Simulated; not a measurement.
The astatine anion At-, [Rn], held by a Watson sphere: a shell of charge +0.76 at radius R that stands for the Madelung well of a crystal (potential energy -0.76/R inside, -0.76/r outside, in hartree with lengths in bohr). All-electron calculation, scalar-relativistic Kohn-Sham, LDA (Slater exchange, Perdew-Wang correlation), spin-polarised, spherical densities, finite nucleus; Fermi nuclear charge, rms radius of each element as measured or else 0.836 A^(1/3) + 0.57 fm. Program: a radial shooting solver on a logarithmic mesh with Libxc functionals. Response by self-consistent Sternheimer equations with the Hartree and adiabatic LDA kernel, the relativistic mass of each level held fixed and spin-orbit coupling left out. The sphere does not respond.

R (bohr)  e(5d) (eV)  e(6s) (eV)  e(6p) (eV)  <r> 6p (bohr)  sum of <r^2> (bohr^2)  X-ray form factor at sin(theta)/lambda = 0.1 1/angstrom  alpha (bohr^3)
2.7          -37.427     -17.882      -5.492          2.680                  86.50                                                   80.690           50.28
2.76         -37.383     -17.826      -5.459          2.686                  86.76                                                   80.680           50.89
3.22         -37.091     -17.436      -5.179          2.730                  88.61                                                   80.614           55.96
3.66         -36.840     -17.106      -4.888          2.765                  90.15                                                   80.564           61.12
3.83         -36.744     -16.986      -4.775          2.777                  90.67                                                   80.549           63.12
3.92         -36.694     -16.924      -4.715          2.783                  90.93                                                   80.541           64.16
4.63         -36.300     -16.470      -4.259          2.817                  92.63                                                   80.497           72.02
5.54         -35.830     -15.967      -3.742          2.844                  94.03                                                   80.468           80.44
5.79         -35.711     -15.843      -3.616          2.848                  94.30                                                   80.464           82.38

Timing: 9 timed runs behind this took 0.8 to 0.83 s of wall time each (median 0.8 s), on one thread (processor not recorded).
